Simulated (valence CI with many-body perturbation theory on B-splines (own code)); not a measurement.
## Level structure of Db XCIX

Calculated by valence CI with perturbative core correlation (CI+MBPT): five valence electrons over a frozen Dirac-Fock core [He], radial functions for each j: 9 s, 9 p, 8 d, 6 f, 3 g, 1 h, with the one-electron correlation potential Σ1 (screened to all orders), the two-electron term Σ2, the three-electron term Σ3, Breit, model QED; selected single and double excitations, second order for the rest, scaled by the run's own slope (own B-spline code, finite nucleus).

The last digits are not significant, and no measured levels were compared; by estimate large intervals hold to a few tenths of a per cent, small ones and those within an open d or f shell to about a per cent. Among the levels kept, up to 2300 cm⁻¹ of a level comes from second order outside the variational space, and about a tenth of that is noise between levels of different J, which matters for small intervals.

Levels 1 to 39 of 39, with energies above the lowest level, (2s^2 2p1/2^2 2p3/2) J=3/2. "Leading %" is the weight of the configuration and term that name the level; weights of strongly mixed levels are sums over their largest components and can fall short, so below about 35 % the name and the second component can differ from the true leading terms, or belong to a minority configuration. In the jj column 3d3/2^4 stands for four electrons in 3d with j = 3/2. Lifetimes count E1, E2, E3, M1 and M2 decay at the calculated energies, and are blank where another channel may lead or the interval is too uncertain; long ones can be off by a factor of two.

```csv
No.,Configuration,Term,J,E (× 10³ cm⁻¹),Leading %,Lifetime,Second component,Leading jj
1,2s2.2p3,2P°,3/2,0.00,50,,28 % 2s2.2p3 2D°,2s^2 2p1/2^2 2p3/2 (100 %)
2,2s2.2p3,4S°,3/2,62821,56,261 fs,44 % 2s2.2p3 2D°,2s^2 2p1/2 2p3/2^2 (100 %)
3,2s2.2p3,2D°,5/2,62947,100,1.35 ps,,2s^2 2p1/2 2p3/2^2 (100 %)
4,2s2.2p3,2P°,1/2,63762,100,490 fs,,2s^2 2p1/2 2p3/2^2 (100 %)
5,2s.2p4,4P,5/2,67739,68,7.50 fs,32 % 2s.2p4 2D,2s 2p1/2^2 2p3/2^2 (100 %)
6,2s.2p4,2S,1/2,69203,66,2.29 fs,23 % 2s.2p4 4P,2s 2p1/2^2 2p3/2^2 (100 %)
7,2s.2p4,2P,3/2,69223,55,1.17 fs,34 % 2s.2p4 2D,2s 2p1/2^2 2p3/2^2 (100 %)
8,2s2.2p3,2P°,3/2,126940,50,92.7 fs,28 % 2s2.2p3 2D°,2s^2 2p3/2^3 (99 %)
9,2s.2p4,4P,3/2,131090,87,2.35 fs,8 % 2s.2p4 2D,2s 2p1/2 2p3/2^3 (100 %)
10,2s.2p4,2D,5/2,131410,68,2.39 fs,32 % 2s.2p4 4P,2s 2p1/2 2p3/2^3 (100 %)
11,2s.2p4,2D,3/2,132480,58,998 as,41 % 2s.2p4 2P,2s 2p1/2 2p3/2^3 (100 %)
12,2s.2p4,2P,1/2,132490,66,988 as,34 % 2s.2p4 4P,2s 2p1/2 2p3/2^3 (100 %)
13,2p5,2P°,3/2,137930,99,798 as,,2p1/2^2 2p3/2^3 (99 %)
14,2s2.2p2.3s,4P,1/2,138030,45,659 as,33 % 2s2.2p2.3s 2S,2s^2 2p1/2^2 3s (100 %)
15,2s2.2p2.3p,2P°,1/2,139530,48,43.2 fs,37 % 2s2.2p2.3p 4D°,2s^2 2p1/2^2 3p1/2 (100 %)
16,2s2.2p2.3p,2P°,3/2,158180,36,12.4 fs,19 % 2s2.2p2.3p 4D°,2s^2 2p1/2^2 3p3/2 (100 %)
17,2s2.2p2.3d,2D,3/2,159260,44,886 as,31 % 2s2.2p2.3d 4F,2s^2 2p1/2^2 3d3/2 (100 %)
18,2s2.2p2.3d,2D,5/2,163290,38,158 as,18 % 2s2.2p2.3d 4D,2s^2 2p1/2^2 3d5/2 (100 %)
19,2s.2p4,4P,1/2,195920,43,1.16 fs,34 % 2s.2p4 2S,2s 2p3/2^4 (100 %)
20,2s2.2p2.3s,4P,3/2,201230,88,1.13 fs,9 % 2s2.2p2.3s 2P,2s^2 2p1/2 2p3/2 3s (100 %)
21,2p5,2P°,1/2,201330,100,593 as,,2p1/2 2p3/2^4 (100 %)
22,2s2.2p2.3s,2D,5/2,201340,66,1.00 fs,34 % 2s2.2p2.3s 4P,2s^2 2p1/2 2p3/2 3s (100 %)
23,2s2.2p2.3s,2P,1/2,201360,67,499 as,33 % 2s2.2p2.3s 4P,2s^2 2p1/2 2p3/2 3s (100 %)
24,2s2.2p2.3s,2D,3/2,201450,64,521 as,35 % 2s2.2p2.3s 2P,2s^2 2p1/2 2p3/2 3s (100 %)
25,2s2.2p2.3p,4P°,1/2,202670,50,58.2 fs,28 % 2s2.2p2.3p 4D°,2s^2 2p1/2 2p3/2 3p1/2 (100 %)
26,2s2.2p2.3p,4D°,3/2,202690,53,53.2 fs,24 % 2s2.2p2.3p 2D°,2s^2 2p1/2 2p3/2 3p1/2 (100 %)
27,2s2.2p2.3p,2F°,5/2,202750,51,48.1 fs,30 % 2s2.2p2.3p 2D°,2s^2 2p1/2 2p3/2 3p1/2 (100 %)
28,2s2.2p2.3p,2P°,3/2,203540,43,27.9 fs,23 % 2s2.2p2.3p 2D°,2s^2 2p1/2 2p3/2 3p1/2 (99 %)
29,2s.2p3.3s,4P°,5/2,205650,50,1.30 fs,23 % 2s.2p3.3s 6S°,2s 2p1/2^2 2p3/2 3s (100 %)
30,2s2.2p2.4s,4P,1/2,205830,45,874 as,33 % 2s2.2p2.4s 2S,2s^2 2p1/2^2 4s (100 %)
31,2s.2p3.3s,2P°,3/2,206080,35,554 as,22 % 2s.2p3.3s 4S°,2s 2p1/2^2 2p3/2 3s (99 %)
32,2s2.2p2.4p,2P°,1/2,206400,47,1.24 fs,36 % 2s2.2p2.4p 4D°,2s^2 2p1/2^2 4p1/2 (98 %)
33,2s.2p3.3s,2P°,1/2,206990,43,465 as,28 % 2s.2p3.3s 4D°,2s 2p1/2^2 2p3/2 3s (97 %)
34,2s.2p3.3s,2P°,3/2,207140,41,780 as,20 % 2s.2p3.3s 4S°,2s 2p1/2^2 2p3/2 3s (100 %)
35,2s.2p3.3p,2D,5/2,207230,27,376 as,19 % 2s.2p3.3p 4D,2s 2p1/2^2 2p3/2 3p1/2 (100 %)
36,2s.2p3.3p,4P,3/2,207280,30,947 as,19 % 2s.2p3.3p 6P,2s 2p1/2^2 2p3/2 3p1/2 (100 %)
37,2s.2p3.3p,2D,3/2,208440,37,449 as,20 % 2s.2p3.3p 4F,2s 2p1/2^2 2p3/2 3p1/2 (100 %)
38,2s.2p3.3p,2P,1/2,208450,37,322 as,19 % 2s.2p3.3p 4P,2s 2p1/2^2 2p3/2 3p1/2 (100 %)
39,2s2.2p2.4p,2P°,3/2,214120,37,5.31 fs,19 % 2s2.2p2.4p 4D°,2s^2 2p1/2^2 4p3/2 (100 %)
```

The ionisation energy to 2s2.2p2 3P_0 of the next ion comes out as 35334 eV (NIST: 35300 ± 500 eV (theoretical)). All 39 levels together are meant to be complete up to 214320 × 10³ cm⁻¹.

The run behind this took 37 s of wall time on one thread of Arm Neoverse N1. The host was shared with other jobs, which can slow a run.
